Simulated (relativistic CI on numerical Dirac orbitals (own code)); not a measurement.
Radial Dirac CI calculation of Bk2+.

Command:

```sh
python run_levels.py task.json out
```

Input:

```
atom Bk  Z=97  charge=2  electrons=95
nucleus A=247  rms_radius_fm=5.8153
hamiltonian dirac-coulomb  breit=on  qed=on  c_scale=1
orbitals kli  potential=per-configuration
slater_scale 1
correlation none
mixing on
grid step=0.04 r_max=86.5
scf mixing=0.4 start=green max_iterations=150 tolerance=2e-08 node_fill=0.05
configurations
  [Rn] 5f9
end
```

Output:

```
SCF 1: [Rn] 5f9
 iter      energy (Ha)   residual   last orbital (Ha)
    1    -32129.708536   3.07e+00     -2.83710
    2    -32178.749954   1.10e+00     -1.70100
    3    -32182.175790   4.36e-01     -1.52416
    4    -32182.750827   2.07e-01     -1.57918
    5    -32182.856504   9.11e-02     -1.54036
    6    -32182.865700   2.34e-02     -1.49951
    7    -32182.869472   1.31e-02     -1.50384
    8    -32182.873235   1.27e-03     -1.51040
    9    -32182.873056   3.19e-04     -1.50999
   10    -32182.872989   2.44e-05     -1.50983
   11    -32182.872994   1.12e-06     -1.50984
   12    -32182.872994   6.60e-07     -1.50984
   13    -32182.872994   2.43e-09     -1.50984
orbital energies (Ha): 5p3/2 -9.2564  5d3/2 -5.4101  5d5/2 -4.9888  6s -2.7282  6p1/2 -1.9580  6p3/2 -1.5098  5f5/2 -0.8965  5f7/2 -0.8438
configuration averages (Ha): Dirac-Coulomb, Breit, QED
  5f9                         -32182.872994   45.689672   32.524568
levels: no., configuration, term, J, E (cm-1), weight
   1 5f9                    6H*  15/2             0.0  0.79
   2 5f9                    6H*  13/2          6166.8  0.88
   3 5f9                    6F*  11/2          7438.3  0.40
   4 5f9                    6F*  9/2           8141.4  0.39
   5 5f9                    6F*  11/2         10106.5  0.44
   6 5f9                    6H*  9/2          11363.5  0.61
   7 5f9                    6F*  7/2          12692.9  0.35
   8 5f9                    6F*  7/2          13288.4  0.38
   9 5f9                    6F*  3/2          14123.0  0.46
  10 5f9                    6H*  5/2          14388.9  0.65
  11 5f9                    6F*  5/2          15271.2  0.71
  12 5f9                    2K*  15/2         16166.7  0.25
  13 5f9                    6F*  1/2          16320.0  0.66
  14 5f9                    6F*  9/2          20300.3  0.33
lowest total energy -32104.896329 Ha
end: converged
```

Against the reference input this run has: grid step 0.04. The reference run ends at -32104.897346 Ha with Breit and QED terms.

With so few configurations and no correlation, terms lie too far apart (by 10 to 50 % or more near neutrality), their order can be wrong, and levels of other configurations are missing. Terms and fine structure of an open d or f shell near neutrality can be off by tens of per cent either way.
